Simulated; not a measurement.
Computed with an electronic-structure code on PBE0-D4/def2-TZVP structures; ΔE is electronic, products minus reactants. CCSD(T)/CBS is the MP2 limit (def2-TZVPP, def2-QZVPP) plus CCSD(T) − MP2 in def2-TZVPP, frozen cores. DFT in def2-TZVPP. One conformer a species, not always the lowest.

Consider the ligand exchange at the Al–C bond: `[OH][AlH][CH2]N[SiH3]` + CH₃NH₂ → `C[NH][AlH][OH]` + `CN[SiH3]`.

CCSD(T)/CBS gives -1.06 eV.

Question: Another level gave -0.98 eV. Which?
A. r2SCAN/def2-TZVPP
B. HF/def2-TZVPP
C. SCS-MP2/def2-TZVPP
D. PBE/def2-TZVPP

Answer: D. PBE -0.98, SCS-MP2/def2-TZVPP -1.14, r2SCAN -1.05, HF/def2-TZVPP -1.27 eV.

Largest T1 diagnostic among the species: 0.012.

The D4 term adds +0.06 eV with B3LYP and +0.03 eV with PBE0; it sums over pairs of atoms, weighted by their polarisabilities, and B3LYP, whose exchange is more repulsive, gets the larger term. In def2-TZVPP, CCSD(T) changes the Hartree–Fock value by +0.20 eV (the triples alone add +0.03 eV) and MP2 changes it by +0.17 eV.

B3LYP here is the variant with VWN-RPA as its local correlation; programs differ in this.

CCSD(T)/CBS has its own doubt, a few kJ/mol and more with outer-core shells, so smaller differences from it don't rank the levels.

Wall-clock times of runs on species here (7 to 13 atoms): PBE0-D4/def2-TZVPP single point (4 runs), 1.1 to 5.5 s each on 2 to 4 threads; PBE0-D4/def2-TZVP vibrational analysis (3 runs), 25 s to 2.8 min each on 2 threads. They ran on Arm Neoverse V1 or Arm Neoverse V2 (where recorded). Some hosts were shared, so the times are rough. The program was a development build.
